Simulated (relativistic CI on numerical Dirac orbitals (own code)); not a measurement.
## Inner-shell lines of At59+

Method of calculation: Dirac-Coulomb-Breit CI, KLI orbitals optimised for each configuration, model QED (radiative potential, 1s self-energy scaled to tabulated hydrogen-like ionisation energies), valence Slater integrals scaled by 0.85 (own radial code, finite nucleus).

Configurations in the expansion (outside the closed core 2s2 2p6 3s2 3p6): 1s2.3d8, 1s.3d8.4p. Levels of other configurations are missing.

The table holds the strongest lines. The upper levels have an inner-shell vacancy. Auger decay, open to those above the ionisation limit, is not computed, and radiative decays to configurations outside the model are missing too. Absolute energies can be off by a few tenths of a per cent, and at this charge the scaling can make term splittings too narrow, so close lines can change order. LS names give the leading component, which can be well under half, for lower levels too. Brackets number the levels in order of energy.

| E (eV) | Upper | Lower | A (s⁻¹) | gA (s⁻¹) |
| --- | --- | --- | --- | --- |
| 95733.5 | 1s.3d8.4p 3G°_5 [10] | 1s2.3d8 3F_4 [1] | 1.29e+15 | 1.42e+16 |
| 95734.1 | 1s.3d8.4p 5D°_4 [11] | 1s2.3d8 3F_4 [1] | 1.06e+15 | 9.57e+15 |
| 95734.3 | 1s.3d8.4p 3D°_3 [14] | 1s2.3d8 1D_2 [2] | 1.28e+15 | 8.94e+15 |
| 95736.5 | 1s.3d8.4p 3D°_3 [12] | 1s2.3d8 3F_4 [1] | 1.32e+15 | 9.22e+15 |
| 95738.9 | 1s.3d8.4p 3H°_5 [26] | 1s2.3d8 1G_4 [6] | 1.31e+15 | 1.44e+16 |
| 95740.0 | 1s.3d8.4p 5G°_4 [20] | 1s2.3d8 3F_3 [4] | 1.28e+15 | 1.15e+16 |
| 95742.3 | 1s.3d8.4p 3F°_3 [21] | 1s2.3d8 3F_3 [4] | 1.09e+15 | 7.64e+15 |
| 95742.5 | 1s.3d8.4p 3D°_3 [25] | 1s2.3d8 3P_2 [5] | 1.20e+15 | 8.41e+15 |
| 95743.4 | 1s.3d8.4p 3F°_4 [29] | 1s2.3d8 1G_4 [6] | 1.07e+15 | 9.64e+15 |
| 95746.5 | 1s.3d8.4p 3G°_3 [54] | 1s2.3d8 3F_2 [8] | 1.29e+15 | 9.03e+15 |
| 95748.0 | 1s.3d8.4p 3G°_3 [33] | 1s2.3d8 1G_4 [6] | 1.32e+15 | 9.24e+15 |
| 95752.7 | 1s.3d8.4p 3F°_2 [55] | 1s2.3d8 3F_2 [8] | 1.28e+15 | 6.40e+15 |
| 95970.5 | 1s.3d8.4p 3G°_5 [40] | 1s2.3d8 3F_4 [1] | 2.72e+15 | 2.99e+16 |
| 95971.9 | 1s.3d8.4p 3P°_2 [49] | 1s2.3d8 1D_2 [2] | 2.24e+15 | 1.12e+16 |
| 95972.8 | 1s.3d8.4p 1P°_1 [53] | 1s2.3d8 1S_0 [3] | 2.74e+15 | 8.23e+15 |
| 95973.0 | 1s.3d8.4p 3D°_3 [42] | 1s2.3d8 3F_4 [1] | 1.59e+15 | 1.11e+16 |
| 95973.1 | 1s.3d8.4p 3F°_4 [43] | 1s2.3d8 3F_4 [1] | 2.16e+15 | 1.95e+16 |
| 95973.1 | 1s.3d8.4p 3D°_3 [50] | 1s2.3d8 1D_2 [2] | 2.34e+15 | 1.64e+16 |
| 95974.1 | 1s.3d8.4p 1P°_1 [51] | 1s2.3d8 1D_2 [2] | 2.35e+15 | 7.04e+15 |
| 95974.3 | 1s.3d8.4p 3F°_3 [76] | 1s2.3d8 1G_4 [6] | 1.40e+15 | 9.81e+15 |
| 95975.7 | 1s.3d8.4p 3F°_4 [77] | 1s2.3d8 1G_4 [6] | 8.25e+14 | 7.42e+15 |
| 95977.7 | 1s.3d8.4p 3P°_2 [73] | 1s2.3d8 3P_2 [5] | 2.15e+15 | 1.08e+16 |
| 95977.9 | 1s.3d8.4p 3D°_2 [64] | 1s2.3d8 3F_3 [4] | 2.09e+15 | 1.04e+16 |
| 95977.9 | 1s.3d8.4p 3D°_3 [74] | 1s2.3d8 3P_2 [5] | 1.36e+15 | 9.51e+15 |
| 95978.4 | 1s.3d8.4p 1H°_5 [83] | 1s2.3d8 1G_4 [6] | 2.71e+15 | 2.98e+16 |
| 95978.6 | 1s.3d8.4p 3G°_4 [66] | 1s2.3d8 3F_3 [4] | 2.27e+15 | 2.04e+16 |
| 95979.6 | 1s.3d8.4p 3F°_3 [67] | 1s2.3d8 3F_3 [4] | 1.81e+15 | 1.26e+16 |
| 95980.1 | 1s.3d8.4p 3D°_1 [78] | 1s2.3d8 3P_2 [5] | 2.29e+15 | 6.88e+15 |
| 95980.3 | 1s.3d8.4p 3D°_2 [87] | 1s2.3d8 3P_1 [7] | 2.08e+15 | 1.04e+16 |
| 95981.2 | 1s.3d8.4p 3D°_1 [88] | 1s2.3d8 3P_1 [7] | 2.66e+15 | 7.99e+15 |
| 95981.4 | 1s.3d8.4p 3G°_3 [86] | 1s2.3d8 1G_4 [6] | 1.11e+15 | 7.75e+15 |
| 95984.2 | 1s.3d8.4p 1G°_4 [89] | 1s2.3d8 1G_4 [6] | 1.95e+15 | 1.75e+16 |
| 95986.7 | 1s.3d8.4p 1P°_1 [99] | 1s2.3d8 3P_0 [9] | 2.74e+15 | 8.23e+15 |
| 95986.9 | 1s.3d8.4p 3F°_2 [96] | 1s2.3d8 3F_2 [8] | 1.95e+15 | 9.75e+15 |
| 95988.1 | 1s.3d8.4p 3G°_3 [97] | 1s2.3d8 3F_2 [8] | 2.39e+15 | 1.67e+16 |

Cost: the calculation behind this took 0.12 s on one thread (processor not recorded).
